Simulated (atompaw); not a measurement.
## Plane-wave convergence, PAW (atompaw) potential for lawrencium (Lr)

* Element: lawrencium (Lr)
* Generator: atompaw 4.2.0.5
* Type: PAW
* Functional: LDA (PW92)
* Relativity: scalar-relativistic
* Frozen core: [Xe] 4f14 5d10 6s2
* Valence charge: 23
* Reference configuration: 5f14 6p6 6d0 7s1.5 7p0 (charge +1.5)
* Partial waves: 7s (bound): rc 3.00 bohr; 7s channel at -0.7 Ry: rc 2.45 bohr; 6p (bound): rc 2.45 bohr; 7p (bound, empty): rc 3.00 bohr; 6d (bound, empty): rc 3.00 bohr; 6d channel at 0.25 Ry: rc 3.00 bohr; 5f (bound): rc 1.05 bohr; 5f channel at -1.35 Ry: rc 1.05 bohr
* Local potential: troulliermartins scheme with l = 4 at 0.5 Ry, radius 2.85 bohr
* Core correction: smooth core density matched at 2.85 bohr
* Augmentation charge: sinc compensation charge, radius 2.35 bohr; PAW radius 3.00 bohr; waves and projectors: custom rrkj vanderbiltortho

The pseudo-atom Hamiltonian at the reference potential is diagonalised in spherical Bessel functions j_l(qr) that vanish at 20 bohr, with q² up to the cutoff. All-electron valence levels (Ry): 7s -1.1140, 6p -3.1014, 7p -0.6502, 6d -0.8834, 5f -1.7707.

**Question.** How do the lowest levels (Ry) of each channel move with the cutoff, and are there ghosts?

**Answer.**

| cutoff (Ry) | s #1 | s #2 | p #1 | p #2 | p #3 | d #1 | d #2 | f #1 | Σ f·Δε (mRy) |
| --- | --- | --- | --- | --- | --- | --- | --- | --- | --- |
| 8 | -1.9616 | -1.1139 | -2.9769 | -0.6500 | -0.2461 | -0.8784 | -0.2720 | -0.1927 | 22840.0 |
| 25 | -2.0232 | -1.1140 | -3.1013 | -0.6502 | -0.2462 | -0.8834 | -0.2778 | -0.2011 | 21975.8 |
| 50 | -2.0261 | -1.1140 | -3.1014 | -0.6502 | -0.2462 | -0.8834 | -0.2778 | -0.3113 | 20432.6 |
| 100 | -2.0264 | -1.1140 | -3.1014 | -0.6502 | -0.2462 | -0.8834 | -0.2778 | -1.7380 | 457.9 |
| 180 | -2.0264 | -1.1140 | -3.1014 | -0.6502 | -0.2462 | -0.8834 | -0.2778 | -1.7698 | 13.7 |
| 400 | -2.0264 | -1.1140 | -3.1014 | -0.6502 | -0.2462 | -0.8834 | -0.2778 | -1.7708 | 0.0 |

Result: ghost state, extra bound levels that the all-electron valence spectrum of the same l lacks: s at -27.6 eV (a true bound ghost makes a file unfit for plane-wave use); 10 mRy is reached at 200 Ry and 1 mRy at 300 Ry.

Run time: the atompaw run behind this took 30 s of wall time on one thread (processor not recorded).
